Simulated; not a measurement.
Reactions of `C[CH2][Ge][O]C`.

Isolated molecules relaxed with PBE0-D4/def2-TZVP; ΔE leaves out vibrations. CCSD(T)/CBS adds triple-zeta CCSD(T) − MP2 to the extrapolated MP2 energy (def2 sets, frozen cores). This one scheme is used for every species. DFT in def2-TZVPP. Triplets are unrestricted, without spin–orbit coupling. For Ga, Ge outer-core shells are correlated without core-valence functions, which leaves a few kJ/mol of doubt a bond. Scalar relativity is left out up to krypton. One conformer a species, not always the lowest.

```json
{"reaction": "`C[CH2][Ge][O]C` → `[CH2]` (triplet) + `C[CH2][Ge][OH]`", "PBE-D4 (kcal/mol)": "93.8", "CCSD(T)/CBS(def2) (kcal/mol)": "91.7"}
{"reaction": "`C[CH2][Ge][O]C` + `O[SiH](O)F` → `C[O][Ge][OH]` + `CC[SiH](O)F`", "PBE-D4 (kcal/mol)": "-1.4", "CCSD(T)/CBS(def2) (kcal/mol)": "1.7"}
{"reaction": "`C[CH2][Ge][O]C` + `[OH][Ga]([F])[F]` → `C[O][Ga]([F])[F]` + `C[CH2][Ge][OH]`", "PBE-D4 (kcal/mol)": "2.4", "CCSD(T)/CBS(def2) (kcal/mol)": "2.6"}
{"reaction": "`C[CH2][Ge][O]C` + HCl → `C[CH2][Ge][Cl]` + CH₃OH", "PBE-D4 (kcal/mol)": "-9.1", "CCSD(T)/CBS(def2) (kcal/mol)": "-8.3"}
{"reaction": "`C[CH2][Ge][O]C` + `COB(Cl)Cl` → `C[O][Ge][O]C` + `CCB(Cl)Cl`", "PBE-D4 (kcal/mol)": "1.5", "CCSD(T)/CBS(def2) (kcal/mol)": "2.4"}
{"reaction": "`C[CH2][Ge][O]C` + H–F → `C[CH2][Ge][F]` + CH₃OH", "PBE-D4 (kcal/mol)": "-4.9", "CCSD(T)/CBS(def2) (kcal/mol)": "-3.7"}
{"reaction": "`C[CH2][Ge][O]C` + H–F → `C[O][Ge][F]` + ethane", "PBE-D4 (kcal/mol)": "-37.0", "CCSD(T)/CBS(def2) (kcal/mol)": "-35.0"}
{"reaction": "`C[CH2][Ge][O]C` + H₂ → `C[O][GeH]` + ethane", "PBE-D4 (kcal/mol)": "-6.5", "CCSD(T)/CBS(def2) (kcal/mol)": "-5.8"}
{"reaction": "`C[CH2][Ge][O]C` + `[F][Ge]([SH])([Cl])[Cl]` → `C[CH2][Ge][Cl]` + `C[O][Ge]([F])([SH])[Cl]`", "PBE-D4 (kcal/mol)": "-2.0", "CCSD(T)/CBS(def2) (kcal/mol)": "-3.3"}
{"reaction": "`C[CH2][Ge][O]C` + `NC(=O)S` → `C[O][Ge][NH2]` + `CCC(=O)S`", "PBE-D4 (kcal/mol)": "-15.3", "CCSD(T)/CBS(def2) (kcal/mol)": "-17.9"}
```

Largest T1 diagnostic: 0.016, for `C[O][GeH]`.

Wall-clock times of runs on species here (2 to 13 atoms): PBE-D4/def2-TZVPP single point (25 runs), 0.1 to 7.5 s each on 2 to 4 threads, plus one NVIDIA H100 GPU for 2 of the runs; PBE0-D4/def2-TZVP vibrational analysis (22 runs), 0.15 s to 5.2 min each on 2 to 4 threads, plus one NVIDIA H100 GPU for one of the runs. They ran on various AMD EPYC, Arm Neoverse and Intel Xeon processors (where recorded). Some hosts and some GPUs were shared, so the times are rough. The program was a development build.
